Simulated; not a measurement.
Neutral moscovium, 115 electrons, occupied as [Rn] 5f14 6d10 7s1 7p4 (a chosen configuration; the ground configuration is not known).

All-electron calculation, Dirac Kohn-Sham, exchange-only LDA, spin-unpolarised, spherical densities, finite nucleus; open shells are shared between the two j in proportion to 2j + 1; Fermi nuclear charge, rms radius 6.1 fm (estimated from 0.836 A^(1/3) + 0.57 fm). Program: a radial shooting solver on a logarithmic mesh with Libxc functionals.

Energy parts (hartree):
part                    energy
total              -50941.8008
kinetic             75073.0930
electron-nucleus  -143269.7946
Hartree             17960.0454
exchange             -705.1447

Orbitals (lengths in bohr, moments of r in powers of bohr; r(max) is where P^2 peaks):
orbital     occ.  eigenvalue (hartree)    r(max)
1s1/2          2             -7560.984  0.004897
2s1/2          2             -1557.047   0.03285
2p1/2          2             -1522.842   0.02089
2p3/2          4             -1058.558   0.03350
3s1/2          2             -419.9482   0.09511
3p1/2          2             -402.0275   0.08601
3p3/2          4             -289.2556    0.1103
3d3/2          4             -259.9592   0.08314
3d5/2          6             -241.3749   0.08899
4s1/2          2             -121.6693    0.2109
4p1/2          2             -112.6286    0.2047
4p3/2          4             -80.20619    0.2490
4d3/2          4             -65.87707    0.2349
4d5/2          6             -60.80355    0.2461
4f5/2          6             -42.02445    0.2001
4f7/2          8             -40.51802    0.2048
5s1/2          2             -32.56094    0.4186
5p1/2          2             -28.41493    0.4207
5p3/2          4             -18.90789    0.5031
5d3/2          4             -12.80657    0.5175
5d5/2          6             -11.48880    0.5402
6s1/2          2              -6.43866    0.8204
6p1/2          2              -4.87531    0.8550
5f5/2          6              -4.22565    0.5730
5f7/2          8              -3.93358    0.5850
6p3/2          4              -2.75479     1.044
6d3/2          4              -0.91888     1.216
6d5/2          6              -0.73469     1.287
7s1/2          1              -0.68045     1.810
7p1/2    1.33333              -0.32276     2.067
7p3/2    2.66667              -0.11835     2.825

The highest occupied level is 7p3/2 at -3.221 eV. The electron density at the nucleus is 4.587e+07 e/bohr^3. The density falls to 0.001 e/bohr^3 at r = 5.07 bohr. Summed over all electrons, <r^2> = 101.7 bohr^2, which gives a Langevin (diamagnetic) susceptibility term of -80.6 x 10^-6 cm^3/mol.

Run on one thread of a shared host, so times are rough (AMD EPYC 7R43 64-Core Processor): 0.19 s of CPU time, 0.19 s wall, 15 iterations on 2440 mesh points.
